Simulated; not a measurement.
Md I, 101 electrons, occupied as [Rn] 5f13 7p2 (not the ground configuration).

Method: Dirac Kohn-Sham, AM05, spin-unpolarised, spherical densities, finite nucleus; open shells fill j = l - 1/2 first; Fermi nuclear charge, rms radius 5.89 fm (estimated from 0.836 A^(1/3) + 0.57 fm); computed with a radial shooting solver on a logarithmic mesh with Libxc functionals.

Energy parts (Ry):
part                        energy
total                  -71589.2583
kinetic                 92772.6528
electron-nucleus      -189601.3964
Hartree                 26350.4314
exchange-correlation    -1110.9461

Orbitals (lengths in bohr, moments of r in powers of bohr; <r^-3> diverges for s and p1/2; r(max) is where P^2 peaks; r(90%) holds 90 % of the orbital's charge):
orbital  occ.  eigenvalue (Ry)    r(max)      <r>  <r^-3>  r(90%)
1s1/2       2        -10706.49  0.006784  0.01182       -  0.0221
2s1/2       2        -2074.543   0.04186  0.04868       -  0.0777
2p1/2       2        -2010.727   0.02892  0.03878       -  0.0666
2p3/2       4        -1558.633   0.03910  0.05032   49850  0.0819
3s1/2       2        -538.6945    0.1189   0.1274       -   0.189
3p1/2       2        -508.6635    0.1092   0.1189       -   0.181
3p3/2       4        -401.9881    0.1292   0.1395   12890   0.209
3d3/2       4        -354.5913   0.09854   0.1196    2317   0.186
3d5/2       6        -334.2387    0.1037   0.1255    1678   0.194
4s1/2       2        -144.2734    0.2634   0.2747       -   0.394
4p1/2       2        -130.1905    0.2583   0.2713       -   0.394
4p3/2       4        -101.0850    0.2961   0.3105    3579   0.448
4d3/2       4        -78.81999    0.2825   0.3038   616.7   0.449
4d5/2       6        -73.68079    0.2928   0.3150   432.8   0.465
4f5/2       6        -44.31023    0.2436   0.2971   112.9   0.456
4f7/2       8        -42.87362    0.2480   0.3024   104.2   0.463
5s1/2       2        -33.33378    0.5343   0.5566       -   0.785
5p1/2       2        -27.45228    0.5442   0.5722       -   0.813
5p3/2       4        -19.81352    0.6191   0.6547   932.2   0.930
5d3/2       4        -11.20324    0.6538   0.7141   138.1    1.04
5d5/2       6        -10.07874    0.6772   0.7424   94.76    1.08
6s1/2       2         -4.71237     1.121    1.232       -    1.76
6p1/2       2         -2.95967     1.213    1.372       -    1.99
6p3/2       4         -1.80862     1.439    1.663   127.7    2.43
5f5/2       6         -0.66777    0.7978    1.065   13.14    1.72
5f7/2       7         -0.50992    0.8155    1.111   11.60    1.81
7s1/2       0         -0.40692     3.043    3.649       -    5.41
7p1/2       2         -0.17593     4.089    4.880       -    7.31
6d3/2       0         -0.17345     2.119    3.187   5.424    5.31
6d5/2       0         -0.13374     2.315    3.578   3.059    5.98
7p3/2       0         -0.11811     4.925    5.868   6.620    8.74

The highest occupied level is 7p1/2 at -2.394 eV. The configuration is held as typed, so some empty levels lie below it. The density falls to 0.001 e/bohr^3 at r = 5.44 bohr. The electron density at the nucleus is 1.324e+07 e/bohr^3.

Timing: the calculation behind this took 0.26 s of wall time on one thread (processor not recorded).
